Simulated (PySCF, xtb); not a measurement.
[(1R,2S)-2-fluorocyclopropyl]methanol (C4H7FO), SMILES OC[C@H]1C[C@@H]1F. The values are those of a single conformer.

Harmonic wavenumbers (cm⁻¹) from GFN2-xTB run with xtb at its own minimum, in rising order: 59, 173, 262, 345, 363, 415, 507, 829, 871, 890, 960, 999, 1051, 1054, 1067, 1086, 1102, 1152, 1189, 1228, 1277, 1304, 1347, 1392, 1462, 1472, 2865, 2984, 3041, 3051, 3102, 3121, 3546.

What does PBE0-D3(BJ)/def2-SVP (PySCF) give at its own minimum? (Estimate from the structure and the level; the computed values follow.)

77, 174, 261, 337, 364, 427, 530, 811, 870, 898, 981, 1009, 1040, 1092, 1106, 1113, 1153, 1211, 1240, 1249, 1336, 1374, 1405, 1432, 1484, 1520, 3009, 3101, 3156, 3163, 3175, 3260, 3883. Paired by order, the mean absolute difference is 53 cm⁻¹ and the zero-point energies are 65.1 and 67.5 kcal/mol.
